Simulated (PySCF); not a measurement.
InMe2(fmdMe), C₅H₁₃InN₂.
Structure used (PBE0-D3(BJ)/def2-SVP), in Å, numbered top down from 1:
```xyz
21
C5H13InN2 angstrom
In     0.931   -0.011    0.680
C      0.503   -0.044    2.797
H     -0.581    0.044    2.954
H      1.006    0.787    3.313
H      0.850   -0.986    3.248
C      2.777    0.024   -0.443
H      2.554   -0.053   -1.516
H      3.433   -0.811   -0.155
H      3.321    0.964   -0.261
N     -0.674    1.126   -0.441
C     -1.174    2.416   -0.802
C     -1.225    0.008   -0.856
N     -0.671   -1.122   -0.473
C     -1.183   -2.400   -0.858
H     -1.456    3.008    0.088
H     -2.069    2.345   -1.446
H     -0.420    3.007   -1.352
H     -2.125    0.016   -1.505
H     -0.438   -2.985   -1.426
H     -2.083   -2.309   -1.495
H     -1.463   -3.009    0.020
```

Level of theory: PySCF 2.14.0, density-fitted response routines, TDDFT PBE0/def2-SVPD, vertical, gas phase, core orbitals frozen in the response, def2 core potentials past Kr. Spin–orbit coupling is left out.

Frontier orbitals with the atoms that hold most of them (Löwdin shares over 4%, at most four atoms; ? is withheld):

```json
{"orbital": "HOMO-3", "ε (eV)": "-8.31", "atoms": "N13 27%, N10 27%, C14 9%, C11 9%"}
{"orbital": "HOMO-2", "ε (eV)": "-7.47", "atoms": "N10 16%, N13 16%, In1 14%, C2 11%"}
{"orbital": "HOMO-1", "ε (eV)": "-7.05", "atoms": "?"}
{"orbital": "HOMO", "ε (eV)": "-5.89", "atoms": "?"}
{"orbital": "LUMO", "ε (eV)": "-0.01", "atoms": "In1 56%, C2 6%, C6 6%"}
{"orbital": "LUMO+1", "ε (eV)": "0.35", "atoms": "In1 49%, C2 6%, C6 6%, C11 5%"}
{"orbital": "LUMO+2", "ε (eV)": "0.60", "atoms": "C12 35%, N13 19%, N10 19%, H18 9%"}
```

Question: Give the leading atoms of the HOMO-1.

Answer: C6 (bonded to In and 3 H) 28%; C2 (bonded to In and 3 H) 28%; In1 (bonded to 2 C and 2 N) 18%; H7 (bonded to C) 4%. By element: carbon 56% or more, indium 18%, hydrogen 4% or more.

Question: Which atoms hold the HOMO, and with what shares?

Answer: N13 (bonded to 2 C and In) 34%; N10 (bonded to 2 C and In) 34%; C12 (bonded to 2 N and H) 7%; C14 (bonded to N and 3 H) 6%. By element: nitrogen 68%, carbon 14% or more.

Question: How does S1 compare with the orbital gap of 5.88 eV?

Answer: S1 is at 4.95 eV (f = 0.0000), 0.93 eV below the gap, made of HOMO→LUMO (97%). 

Question: Give energy, strength and leading configuration of S1, S2, S5 and S6, and follow the Löwdin shares of the leading atoms from the occupied to the empty orbital.

Answer: 
- S1 (4.95 eV, f 0.0000), HOMO→LUMO (97%): N13 34% → at most 4%, N10 34% → at most 4%, In1 at most 7% → 56%, C2 at most 7% → 6%
- S2 (5.07 eV, f 0.0000), HOMO→LUMO+1 (99%): N13 34% → at most 5%, N10 34% → at most 5%, In1 at most 7% → 49%, C2 at most 7% → 6%
- S5 (6.10 eV, f 0.0087), HOMO-1→LUMO+1 (91%): C6 28% → 6%, C2 28% → 6%, In1 18% → 49%
- S6 (6.12 eV, f 0.142), HOMO-1→LUMO (92%): C6 28% → 6%, C2 28% → 6%, In1 18% → 56%

On AMD EPYC, one thread, no GPU, shared host, this took 3.7 min wall, 3.3 min CPU (grids of density and orbitals included) and 1.3 GiB of memory at its peak.

One conformer stands for the species.
